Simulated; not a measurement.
Saddle point of C₂H₉Cl₃NSi₂, doublet (SiCl₃ ([Cl][Si]([Cl])[Cl]) + C₂H₉NSi (CN(C)[SiH3]) → C₂H₈NSi ([CH2][N]([CH3])[SiH3]) + SiHCl₃ ([Cl][SiH]([Cl])[Cl]); bonds formed: H1–Si6; bonds broken: H1–C2), PBE0-D4/def2-TZVP structure:

```xyz
17
angstrom
H -0.9049 -0.1253 1.1453
C -1.1713 -0.6968 -0.2422
N -0.1670 -0.2595 -1.0872
C -0.2909 1.1003 -1.5748
Si 1.3769 -1.0660 -1.1517
Si -0.2490 0.4604 2.5528
Cl 0.7887 2.2010 2.1735
Cl 1.1041 -0.9177 3.2604
Cl -1.5938 0.8511 4.0563
H -2.1583 -0.2773 -0.4326
H -1.1588 -1.7593 -0.0123
H 0.4654 1.2958 -2.3377
H -1.2767 1.2464 -2.0285
H -0.1671 1.8373 -0.7722
H 1.9505 -0.8103 -2.4969
H 2.3342 -0.5711 -0.1250
H 1.1179 -2.5088 -0.9272
```

Energies are electronic, without zero-point energy. Barriers and step energies count from the start structure reached by relaxing down the imaginary mode; all methods use the PBE0-D4 structures, on which another method's saddle can fall below an end. Computed with an electronic-structure code (basis: def2-TZVPP, with def2-QZVPP for the basis limit); correlated methods freeze the cores; orbitals are unrestricted. B3LYP uses VWN-RPA correlation. Extrapolation: Hartree–Fock as exp(−7.88 √X), correlation as X^−2.97.

| method | barrier (kcal/mol) | step energy (kcal/mol) |
| --- | --- | --- |
| SPW92 | 15.92 | 17.25 |
| PBE-D4 | 13.87 | 12.47 |
| BLYP-D4 | ? | 10.13 |
| r2SCAN-D4 | 15.19 | 9.45 |
| B97M-V | 14.22 | 7.24 |
| PBE0-D4 | 16.15 | 10.58 |
| B3LYP-D4 | 14.56 | 8.14 |
| r2SCAN0-D4 | 17.08 | 8.59 |
| BHLYP-D4 | 16.88 | 5.51 |
| CAM-B3LYP-D4 | 15.35 | 5.96 |
| wB97X-V | 17.27 | 6.81 |
| wB97M-V | ? | 8.08 |
| B2PLYP | ? | 5.59 |
| PBE-QIDH | 18.94 | 9.33 |
| RPA on PBE | 19.88 | 8.73 |
| HF | 13.09 | -7.46 |
| MP2 | 23.16 | 11.67 |
| CCSD | 18.64 | 5.74 |
| CCSD(T) | 19.35 | 8.24 |

Problem. Fill in the withheld barriers. (Judge from chemistry; the value comes from the calculation.)

Solution. The calculation gives: B2PLYP 14.56; BLYP-D4 13.24; wB97M-V 18.95 kcal/mol. Each is the energy of the saddle less that of the start structure, by the same method.

For comparison, the barrier by CCSD(T) at an estimated basis limit (MP2 extrapolated from triple and quadruple zeta, plus CCSD(T) − MP2 in triple zeta) is 19.51 kcal/mol.

T1 diagnostic: at most 0.015. ⟨S²⟩ of the unrestricted Hartree–Fock references: 0.76 to 0.78 (a pure state has 0.75).

Radical steps of this kind take place in plasma deposition and etching.

Labels in which every atom is bracketed show which atoms are joined, not bond orders.

For scale, one of the runs: CCSD(T)/def2-TZVPP, 429 basis functions, launched by `dft run in.yaml --threads 11 --pin off --events-out ev --progress --plain --max-ram 174080MiB --backend cuda --devices 0, --max-vram 75GiB`. Time: 53 s of wall clock on 11 CPU threads of an AMD EPYC 7R13 and one NVIDIA H100; the host was shared. Peak host memory: 1.1 GiB.
